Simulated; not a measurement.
Relaxation of [TiCl2(OSiH3)]+ (multiplicity 1). Method: PBE0/def2-TZVP, unrestricted.

Input:
```yaml
crystal:
  periodic: [false, false, false]
  atoms:
    - { symbol: Ti, position_ang: [-0.2138, 0.608, 1.7762] }
    - { symbol: Cl, position_ang: [0.6491, -1.17, 2.5041] }
    - { symbol: Cl, position_ang: [1.5394, 1.7701, 1.4371] }
    - { symbol: O, position_ang: [-0.789, 0.231, 0.2408] }
    - { symbol: Si, position_ang: [-0.3527, -0.3152, -1.2602] }
    - { symbol: H, position_ang: [0.4211, 0.8561, -1.8016] }
    - { symbol: H, position_ang: [-1.646, -0.4966, -1.9229] }
    - { symbol: H, position_ang: [0.3919, -1.4833, -0.9734] }
basis:
  gaussian: { orbitals: def2-TZVP }
hamiltonian:
  xc: pbe0
total_charge: 1
magnetization:
  spin_polarized: true
  initial_magnetization: 0
relax:
  f_tol: 0.004
  max_steps: 150
  escape_saddle: false
```

Output:

```
[...]
these checks for a lower state are left out or cut short: starts, cluster_reference, orbital_swaps, neighbouring_geometries, increment
integrals: 0.18 GiB planned
1553 factors; their error is unknown
mean field: 2.17 GiB planned
mean field -58114.57913048 eV, -2135.6713915686 hartree, gradient 1.6e-5 eV, S^2 0.000000; 0 other end points of the search recorded, 0 dependent functions left out
the calculation of the forces begins
reference -58114.57917264 eV, -2135.6713931180 hartree; 40, 40 occupied and 165, 165 virtual orbitals, 1553 factors
relax step  10: F+E_penalty+E_count = -58114.57913048 eV  Δ(F+E_penalty+E_count) = -9.229e-5 eV  max|allowed force component| = 3.052e-2 eV/Å  Δτ_max = 0.0518 Å  (38 SCF iters, accepted)
these checks for a lower state are left out or cut short: starts, cluster_reference, orbital_swaps, neighbouring_geometries, increment
integrals: 0.18 GiB planned
1553 factors; their error is unknown
mean field: 2.17 GiB planned
mean field -58114.57918224 eV, -2135.6713934707 hartree, gradient 1.3e-5 eV, S^2 0.000000; 0 other end points of the search recorded, 0 dependent functions left out
the calculation of the forces begins
reference -58114.57922440 eV, -2135.6713950200 hartree; 40, 40 occupied and 165, 165 virtual orbitals, 1553 factors
relax step  11: F+E_penalty+E_count = -58114.57918224 eV  Δ(F+E_penalty+E_count) = -5.176e-5 eV  max|allowed force component| = 2.039e-2 eV/Å  Δτ_max = 0.0035 Å  (32 SCF iters, accepted)
these checks for a lower state are left out or cut short: starts, cluster_reference, orbital_swaps, neighbouring_geometries, increment
integrals: 0.18 GiB planned
1553 factors; their error is unknown
mean field: 2.17 GiB planned
mean field evaluation 96: about -58114.5793 eV, gradient 1.1e-1 eV
mean field -58114.57928554 eV, -2135.6713972670 hartree, gradient 1.9e-5 eV, S^2 0.000000; 0 other end points of the search recorded, 0 dependent functions left out
the calculation of the forces begins
reference -58114.57932769 eV, -2135.6713988160 hartree; 40, 40 occupied and 165, 165 virtual orbitals, 1553 factors
relax step  12: F+E_penalty+E_count = -58114.57928554 eV  Δ(F+E_penalty+E_count) = -1.033e-4 eV  max|allowed force component| = 1.190e-2 eV/Å  Δτ_max = 0.0306 Å  (38 SCF iters, accepted)
these checks for a lower state are left out or cut short: starts, cluster_reference, orbital_swaps, neighbouring_geometries, increment
integrals: 0.18 GiB planned
1553 factors; their error is unknown
mean field: 2.17 GiB planned
mean field -58114.57933854 eV, -2135.6713992147 hartree, gradient 1.7e-5 eV, S^2 0.000000; 0 other end points of the search recorded, 0 dependent functions left out
the calculation of the forces begins
reference -58114.57938068 eV, -2135.6714007634 hartree; 40, 40 occupied and 165, 165 virtual orbitals, 1553 factors
relax step  13: F+E_penalty+E_count = -58114.57933854 eV  Δ(F+E_penalty+E_count) = -5.300e-5 eV  max|allowed force component| = 1.397e-2 eV/Å  Δτ_max = 0.0252 Å  (37 SCF iters, accepted)
these checks for a lower state are left out or cut short: starts, cluster_reference, orbital_swaps, neighbouring_geometries, increment
integrals: 0.18 GiB planned
1553 factors; their error is unknown
mean field: 2.17 GiB planned
mean field -58114.57937173 eV, -2135.6714004342 hartree, gradient 1.3e-5 eV, S^2 0.000000; 0 other end points of the search recorded, 0 dependent functions left out
the calculation of the forces begins
reference -58114.57941387 eV, -2135.6714019830 hartree; 40, 40 occupied and 165, 165 virtual orbitals, 1553 factors
relax step  14: F+E_penalty+E_count = -58114.57937173 eV  Δ(F+E_penalty+E_count) = -3.318e-5 eV  max|allowed force component| = 1.735e-2 eV/Å  Δτ_max = 0.0467 Å  (38 SCF iters, accepted)
these checks for a lower state are left out or cut short: starts, cluster_reference, orbital_swaps, neighbouring_geometries, increment
integrals: 0.18 GiB planned
1553 factors; their error is unknown
mean field: 2.17 GiB planned
mean field -58114.57940374 eV, -2135.6714016108 hartree, gradient 2.0e-5 eV, S^2 0.000000; 0 other end points of the search recorded, 0 dependent functions left out
the calculation of the forces begins
reference -58114.57944589 eV, -2135.6714031596 hartree; 40, 40 occupied and 165, 165 virtual orbitals, 1553 factors
relax step  15: F+E_penalty+E_count = -58114.57940374 eV  Δ(F+E_penalty+E_count) = -3.202e-5 eV  max|allowed force component| = 1.628e-2 eV/Å  Δτ_max = 0.0045 Å  (32 SCF iters, accepted)
these checks for a lower state are left out or cut short: starts, cluster_reference, orbital_swaps, neighbouring_geometries, increment
integrals: 0.18 GiB planned
1553 factors; their error is unknown
mean field: 2.17 GiB planned
mean field -58114.57943331 eV, -2135.6714026974 hartree, gradient 1.5e-5 eV, S^2 0.000000; 0 other end points of the search recorded, 0 dependent functions left out
the calculation of the forces begins
reference -58114.57947545 eV, -2135.6714042459 hartree; 40, 40 occupied and 165, 165 virtual orbitals, 1553 factors
relax step  16: F+E_penalty+E_count = -58114.57943331 eV  Δ(F+E_penalty+E_count) = -2.957e-5 eV  max|allowed force component| = 3.562e-3 eV/Å  Δτ_max = 0.0029 Å  (32 SCF iters, accepted)
these checks for a lower state are left out or cut short: starts, cluster_reference, orbital_swaps, neighbouring_geometries, increment
integrals: 0.18 GiB planned
1553 factors; their error is unknown
mean field: 2.17 GiB planned
mean field evaluation 128: about -58114.3444 eV, gradient 6.5e-3 eV
mean field -58114.57944506 eV, -2135.6714031293 hartree, gradient 1.6e-5 eV, S^2 0.000000; 0 other end points of the search recorded, 0 dependent functions left out
the calculation of the forces begins
reference -58114.57948721 eV, -2135.6714046782 hartree; 40, 40 occupied and 165, 165 virtual orbitals, 1553 factors
relax step  17: F+E_penalty+E_count = -58114.57944506 eV  Δ(F+E_penalty+E_count) = -1.175e-5 eV  max|allowed force component| = 3.372e-3 eV/Å  Δτ_max = 0.0152 Å  (36 SCF iters, accepted)
these checks for a lower state are left out or cut short: starts, cluster_reference, orbital_swaps, neighbouring_geometries, increment
integrals: 0.18 GiB planned
1553 factors; their error is unknown
mean field: 2.17 GiB planned
mean field -58114.57945044 eV, -2135.6714033270 hartree, gradient 2.7e-5 eV, S^2 0.000000; 0 other end points of the search recorded, 0 dependent functions left out
the calculation of the forces begins
reference -58114.57949260 eV, -2135.6714048763 hartree; 40, 40 occupied and 165, 165 virtual orbitals, 1553 factors
relax step  18: F+E_penalty+E_count = -58114.57945044 eV  Δ(F+E_penalty+E_count) = -5.379e-6 eV  max|allowed force component| = 4.168e-3 eV/Å  Δτ_max = 0.0218 Å  (36 SCF iters, accepted)
these checks for a lower state are left out or cut short: starts, cluster_reference, orbital_swaps, neighbouring_geometries, increment
integrals: 0.18 GiB planned
1553 factors; their error is unknown
mean field: 2.17 GiB planned
mean field -58114.57945198 eV, -2135.6714033834 hartree, gradient 2.7e-5 eV, S^2 0.000000; 0 other end points of the search recorded, 0 dependent functions left out
the calculation of the forces begins
reference -58114.57949413 eV, -2135.6714049326 hartree; 40, 40 occupied and 165, 165 virtual orbitals, 1553 factors
relax step  19: F+E_penalty+E_count = -58114.57945198 eV  Δ(F+E_penalty+E_count) = -1.533e-6 eV  max|allowed force component| = 1.748e-3 eV/Å  Δτ_max = 0.0017 Å  (30 SCF iters, accepted)
integrals: 0.18 GiB planned
1553 factors; their error is unknown
mean field: 2.17 GiB planned
mean field evaluation 160: about -58114.5794 eV, gradient 2.5e-2 eV
mean field -58114.57945198 eV, -2135.6714033834 hartree, gradient 2.7e-5 eV, S^2 0.000000; 1 other end points of the search recorded, 0 dependent functions left out
the calculation of the forces begins
reference -58114.57949413 eV, -2135.6714049326 hartree; 40, 40 occupied and 165, 165 virtual orbitals, 1553 factors
Total energy: -58114.57949413 eV, -2135.6714049326 hartree
Atom 0 at    -0.014271     0.519297     1.814791 Å, force     0.000956    -0.000243     0.000583 eV/Å
Atom 1 at     0.680743    -1.152038     2.930622 Å, force    -0.000429     0.001086    -0.000820 eV/Å
Atom 2 at     1.238258     2.231074     1.964534 Å, force    -0.000855    -0.001057    -0.000031 eV/Å
Atom 3 at    -0.328476     0.111206     0.203985 Å, force     0.000564     0.000385     0.000250 eV/Å
Atom 4 at    -0.381828    -0.354642    -1.465644 Å, force    -0.000696    -0.000391    -0.001748 eV/Å
Atom 5 at     0.491756     0.615533    -2.151182 Å, force    -0.000729    -0.001116     0.000850 eV/Å
Atom 6 at    -1.809612    -0.230485    -1.814838 Å, force     0.001663    -0.000165     0.000688 eV/Å
Atom 7 at     0.123429    -1.739847    -1.482168 Å, force    -0.000474     0.001500     0.000227 eV/Å
Dipole moment:    -0.647999     0.060184    -0.164152 e Å
```

Vibrations at the relaxed geometry, end of the output:

```
Total energy: -58114.57949894 eV, -2135.6714051093 hartree
Atom 0 at    -0.014271     0.519297     1.814791 Å, force     0.000833    -0.000253     0.000706 eV/Å
Atom 1 at     0.680743    -1.152038     2.930622 Å, force    -0.000413     0.001116    -0.000885 eV/Å
Atom 2 at     1.238258     2.231074     1.964534 Å, force    -0.000786    -0.001047    -0.000091 eV/Å
Atom 3 at    -0.328476     0.111206     0.203985 Å, force     0.000541     0.000314     0.000264 eV/Å
Atom 4 at    -0.381828    -0.354642    -1.465644 Å, force    -0.000635    -0.000376    -0.001772 eV/Å
Atom 5 at     0.491756     0.615533    -2.151182 Å, force    -0.000728    -0.001111     0.000849 eV/Å
Atom 6 at    -1.809611    -0.230485    -1.814838 Å, force     0.001653    -0.000150     0.000696 eV/Å
Atom 7 at     0.123429    -1.739847    -1.482168 Å, force    -0.000465     0.001507     0.000232 eV/Å
Dipole moment:    -0.647999     0.060184    -0.164150 e Å
Vibrations: 31.44 50.04 63.97 119.68 194.76 221.47 421.33 528.64 565.25 679.93 684.41 893.48 932.33 935.69 1056.05 2275.46 2304.87 2307.52 cm⁻¹, zero-point energy 0.884400 eV
```

Outcome: it keeps its Ti–O–Si skeleton (the angle at O opens towards linear, so the Ti1···Si5 contact, which the distance rule counted as a bond at the start, falls outside the cutoff), and the Ti centre is pyramidal, angles summing to 337°; minimum. No other multiplicity that converged ends lower. <S²> = 0.00. Bonds are judged by distance (1.2 times the sum of covalent radii, 1.32 for bridging hydrogen, 1.5 where pieces are held stiffly; atoms across a flat four-ring of two O, N, S or halogen bridges, and doubly bridged s-block atoms, are not joined). Atom labels in these lines count from 1, the log counts from 0.
